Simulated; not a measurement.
Consider the formal exchange of groups at a B–O bond: `BOC(=N)Cl` + `CCO[SiH3]` → `B[SiH2]OCC` + `N=C(O)Cl`.

Calculated with an electronic-structure code (gas phase, PBE0-D4/def2-TZVP geometries, no zero-point term in ΔE). CCSD(T)/CBS is the MP2 limit (def2-TZVPP, def2-QZVPP) plus CCSD(T) − MP2 in def2-TZVPP, frozen cores. Functionals use def2-TZVPP. HSE06 is defined as in plane-wave codes. Each species was taken in one conformer, which may not be the lowest.

**Question.** Is it downhill or uphill in electronic energy at CCSD(T)/CBS, and by how much? (An estimate is asked.)

**Answer.** Computed: Uphill: ΔE = +30.6 kcal/mol.

**Question.** What do these levels give: r2SCAN-D4, HSE06-D4, CAM-B3LYP-D4, revPBE, PBE0, CAM-B3LYP, RPA@PBE/def2-TZVPP, MP2/def2-TZVPP, SCS-MP2/def2-TZVPP, CCSD/def2-TZVPP, HF/def2-QZVPP, CCSD/CBS(def2)? (An estimate is asked.)

**Answer.** The program gave: r2SCAN-D4 28.8, HSE06-D4 27.8, CAM-B3LYP-D4 31.9, revPBE 26.6, PBE0 27.9, CAM-B3LYP 32.0, RPA@PBE/def2-TZVPP 31.8, MP2/def2-TZVPP 32.3, SCS-MP2/def2-TZVPP 32.6, CCSD/def2-TZVPP 31.0, HF/def2-QZVPP 32.8, CCSD/CBS(def2) 30.5 kcal/mol.

**Question.** What do rigid-rotor, harmonic-oscillator terms from PBE0-D4/def2-TZVP frequencies (298.15 K, 1 bar) make of the CCSD(T)/CBS value? (An estimate is asked.)

**Answer.** The program gave: ΔZPE = +0.5 kcal/mol, ΔH = +31.3 kcal/mol, ΔS = 5 J/(mol·K), ΔG = +31.0 kcal/mol. Modes under 50 cm⁻¹ make the entropy rough.

Largest T1 diagnostic among the species: 0.014.

Leaving LDA and LC-ωPBE aside and taking each functional with its dispersion term where it has one, the values, not all of them listed here, spread over 4.7 kcal/mol, from revPBE-D4 to CAM-B3LYP-D4. LDA lies +1.6 kcal/mol from PBE without D4. At CCSD(T), def2-SVP lies +3.6 kcal/mol from the extrapolated value and def2-TZVPP +0.5 kcal/mol. From BLYP to BHLYP (50 % exact exchange), in def2-TZVPP and without D4, ΔE moves by +1.4 kcal/mol.

Wall times of runs on species here (6 to 14 atoms): revPBE-D4/def2-TZVPP single point (4 runs), 1.8 to 4.2 s each; LC-wPBE/def2-TZVPP single point (4 runs), 1.8 to 5.5 s each; CAM-B3LYP-D4/def2-TZVPP single point (4 runs), 2.3 to 7 s each; CCSD(T)/def2-SVP single point (4 runs), 1.4 to 9 s each; PBE0-D4/def2-TZVP relaxation (4 runs), 17 to 73 s each; PBE0-D4/def2-TZVP vibrational analysis (4 runs), 58 s to 3.9 min each. They ran on 2 to 4 threads of Arm Neoverse N1 or Arm Neoverse V1 (where recorded). Some hosts were shared, and the program was a development build.
